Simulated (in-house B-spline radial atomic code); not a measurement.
Response of Og as one setting changes: the radius of a hard wall (bohr). Method: TDHF. A dash marks a strongly mixed or unbound state. A box has no continuum, so excitations may lie above minus the highest level. Computed with a B-spline radial code for spherical atoms: linear response of the closed shell [Rn] 5f14 6d10 7s2 7p6 with bare exchange (time-dependent Hartree-Fock); scalar-relativistic (spin-free one-electron X2C), finite nucleus, no spin-orbit coupling, no double excitations, S, P, D and F terms only; shells from n = 5 respond. Only terms of natural parity with L up to 3 were computed.

Spin-orbit coupling is strong here, so these LS terms don't match observed levels.

```csv
radius of a hard wall (bohr),lowest 1P (eV),"lowest 3P, Tamm-Dancoff (eV)",minus highest occupied level (eV),α (bohr³)
2.5,7p → 7d 55.87,7p → 7d 50.78,-46.15,3.221
3,?,?,?,?
3.5,7p → 7d 30.39,7p → 7d 24.638,-2.259,8.585
4,-,7p → 7d 18.930,3.749,12.6
4.5,7p → 8s 18.027,7p → 7d 15.201,6.820,17.24
5.5,7p → 8s 11.733,7p → 8s 10.319,9.430,26.81
6.5,7p → 8s 9.164,7p → 8s 8.052,10.282,34.52
8,7p → 8s 7.660,7p → 8s 6.780,10.620,40.86
10,?,?,?,?
15,7p → 8s 6.823,7p → 8s 6.182,10.688,43.61
```

Q: What belongs in the row for 10?

A: lowest 1P (eV): 7p → 8s 7.039; lowest 3P, Tamm-Dancoff (eV): 7p → 8s 6.312; minus highest occupied level (eV): 10.683; α (bohr³): 43.24.

Q: What belongs in the row for 3?

A: lowest 1P (eV): 7p → 7d 40.05; lowest 3P, Tamm-Dancoff (eV): 7p → 7d 34.23; minus highest occupied level (eV): -15.122; α (bohr³): 5.449.

Cost: 10 timed runs behind this needed 3.4 to 5 s of wall time each (median 3.8 s), on one thread of Intel Xeon Platinum 8259CL (Skylake/Cascade Lake). The hosts were shared, so the times are rough.
